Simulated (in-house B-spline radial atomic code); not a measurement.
RPA and G0W0 on LC-wPBE: Fm7+

Configuration [Rn] 5f7, highest spin, mean-field start LC-wPBE. Computed with an all-electron radial atomic-structure program (B-spline basis): all electrons, scalar-relativistic (spin-free one-electron X2C), finite nucleus, each spin shell either full or empty, empty states to l = 9 with an (l + 1/2)⁻⁴ tail; G0W0 by contour deformation at full frequency.

Without the two-electron picture change, the correlation of inner shells comes somewhat too large for so heavy an element.

Command:
```bash
python run_gw.py task.json out
```
Settings (radii: box in bohr, nucleus in fm):
```
Z                        100
electrons                93
configuration            [Rn] 5f7
hamiltonian              x2c
method                   lc_wpbe
lmax                     9
rms_radius               5.88517
spin_polarised           True
box_radius               8.41
intervals                65
```

Run time, properties included: 18 s on 1 thread of Arm Neoverse N1 (shared host).

Energies (hartree):

| term | value |
| --- | --- |
| mean-field total | -34731.99110 |
| Hartree-Fock functional on these orbitals | -34721.86879 |
| direct second order | -9.7714 |
| second-order exchange | 2.4076 |
| SOSEX correction | 2.2925 |

Question: What is the RPA correlation energy, and what remains with SOSEX?

Answer: RPA gives -8.7472 hartree (-2.56 eV per electron); RPA + SOSEX gives -6.4547, and the second-order doubles -7.3638 hartree (no singles). SOSEX takes back 26 % of the RPA value.

Quasi-particle levels (eV):

| level | occupied | mean field | Σx - vxc | Σc | QP weight | G0W0 |
| --- | --- | --- | --- | --- | --- | --- |
| 5f up | yes | -115.98 | -6.00 | ? | ? | ? |
| 6p down | yes | -119.72 | -1.83 | -1.49 | 0.962 | -123.03 |
| 6p up | yes | -122.71 | -3.54 | -0.34 | 0.931 | -126.59 |
| 5f down | no | -99.51 | 10.41 | -6.08 | 0.957 | -95.19 |

G0W0 = mean field + (Σx - vxc) + Σc, with Σc (partial-wave tail included) taken at the quasi-particle energy. Only the outer levels were computed. Levels of low weight are left out.

Question: Where does G0W0 put 5f up?

Answer: At -121.43 eV, with Σc = 0.55 eV and a quasi-particle weight of 0.955. The tabulated removal energy is 120 ± 2.1 eV (NIST, tabulated theory); the calculation leaves out spin-orbit coupling, Breit and QED terms, and what these don't explain is the method's own error.
